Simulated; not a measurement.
Exchange energies: the exact (Fock) value of the Kohn-Sham orbitals and density-functional approximations, in hartree. Species: Mc [Rn] 5f14 6d10 7s2 7p3; Rf4+ [Rn] 5f14. All-electron calculation, non-relativistic Kohn-Sham, exchange-only B88, spin-polarised, spherical densities, point nucleus. Program: a radial shooting solver on a logarithmic mesh with Libxc functionals. Every spin shell is full or empty, so the densities are truly spherical. Functionals are evaluated on that one density, not self-consistently.

functional        Mc      Rf4+
exact       -620.405  -527.083
LDA          -600.20   -509.39
B88          -620.47   -527.44
PBE          -618.17   -525.42
revPBE       -618.55   -525.79
PW91         -620.38   -527.34
PW86         -617.08   -524.66
OPTX         -634.46   -538.79
G96          -623.16   -529.69
APBE         -621.27   -528.17
TPSS         -617.08   -524.59
MS2          -615.97   -523.56

Time and hardware: of two timed runs behind this, the shorter needed 0.46 s of wall time and the longer 0.54 s, on one thread (processor not recorded).
